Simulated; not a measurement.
An input meant for InMe2(OH) (C2H7InO) (charge 0, singlet).

```yaml
crystal:
  periodic: [false, false, false]
  atoms:
    - {symbol: C, position_ang: [2.071201, -0.523225, -0.110646]}
    - {symbol: C, position_ang: [-1.452643, 1.437696, -0.044272]}
    - {symbol: In, position_ang: [-0.076848, -0.252620, 0.024969]}
    - {symbol: O, position_ang: [-0.921337, -2.093648, 0.287840]}
    - {symbol: H, position_ang: [2.531078, 0.195807, -0.814772]}
    - {symbol: H, position_ang: [2.270040, -1.559407, -0.443387]}
    - {symbol: H, position_ang: [2.517168, -0.376424, 0.892958]}
    - {symbol: H, position_ang: [-1.220509, 2.135841, 0.783977]}
    - {symbol: H, position_ang: [-2.500252, 1.093928, 0.048987]}
    - {symbol: H, position_ang: [-1.590983, -1.983691, 0.428751]}
    - {symbol: H, position_ang: [-1.890983, -2.033691, 0.378751]}
basis:
  gaussian: {orbitals: def2-mTZVPP}
hamiltonian: {xc: {name: wPBEh}}
scf: {omitted_lower_state_checks: [starts]}
```

```sh
$ dft run in.yaml --threads 2 --pin off --events-out ev --progress --plain --max-ram 4352MiB
```

Output, abridged:

```
Functional definition: wPBEh
1360 factors; their error is unknown
99 factors; integrals over basis functions are off by at most 4.5e-7 eV
mean field evaluation 1: about -9360.0108 eV, gradient 8.9e1 eV
mean field evaluation 2: about -9299.5721 eV, gradient 1.3e2 eV
mean field evaluation 4: about -9377.9161 eV, gradient 1.8e1 eV
mean field evaluation 8: about -9378.6549 eV, gradient 2.8e-1 eV
mean field evaluation 16: about -9378.7067 eV, gradient 1.1e-3 eV
mean field -9378.70669632 eV, -344.6611139741 hartree, gradient 2.9e-5 eV, S^2 0.000000; 0 other end points of the search recorded, 0 dependent functions left out
reference -9378.70676406 eV, -344.6611164633 hartree; 24, 24 occupied and 109, 109 virtual orbitals, 1360 factors
Total energy: -9378.70676406 eV, -344.6611164633 hartree
Checks for a lower state left out: starts
```

(1) What is wrong with this run?

## Answers

(1) One atom was put on top of another. Self-consistency was reached. The result belongs to that input, not to the species as meant.

The calculation behind this (11 atoms in its input) took 3 s on 2 threads of Intel Xeon Platinum 8488C. The host was shared, so the time is rough. The program was a development build.
